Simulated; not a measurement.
`[AlH2][CH]1O[SiH2]1` + `N=C(O)Br` → `N=[C](O)[AlH2]` + `BrC1O[SiH2]1`  (formal exchange of groups at the Al–C bond)

Program: an electronic-structure code. Geometries: PBE0-D4/def2-TZVP. ΔE: electronic, gas phase. CBS: MP2 limit from def2 TZ/QZ plus the TZ coupled-cluster correction, frozen cores. DFT in def2-TZVPP. For Br outer-core shells are correlated without core-valence functions, which leaves a few kJ/mol of doubt a bond. Scalar relativity is left out up to krypton. One conformer a species, not always the lowest.

```csv
level,ΔE (kcal/mol)
CAM-B3LYP-D4,-4.5
HF/def2-SVP,-5.7
SCS-MP2/def2-TZVPP,-3.9
HF/CBS(def2),-5.5
```

Task: What does CCSD(T)/CBS give? (An estimate is asked.)

Result: the program gave: -4.5 kcal/mol. The listed levels differ from it by 0.0, -1.2, 0.6, -1.0 kcal/mol.

Largest T1 diagnostic among the species: 0.015.

In def2-TZVPP, CCSD(T) changes the Hartree–Fock value by +1.5 kcal/mol (the triples alone add +0.2 kcal/mol) and MP2 changes it by +2.1 kcal/mol. Leaving LDA and LC-ωPBE aside and taking each functional with its dispersion term where it has one, the values, not all of them listed here, spread over 2.6 kcal/mol, from CAM-B3LYP-D4 to B97M-V.

CCSD(T)/CBS has its own doubt, a few kJ/mol and more with outer-core shells, so smaller differences from it don't rank the levels.

Wall-clock times of runs on species here (6 to 9 atoms): LC-wPBE/def2-TZVPP single point (4 runs), 1.9 to 3.6 s each; CAM-B3LYP-D4/def2-TZVPP single point (4 runs), 2.5 to 4.5 s each; B97M-V/def2-TZVPP single point (4 runs), 7 to 13 s each; PBE0-D4/def2-TZVP vibrational analysis (4 runs), 67 s to 2.5 min each. They ran on 2 threads of Arm Neoverse V1 or Arm Neoverse V2. The hosts were shared, and the program was a development build.
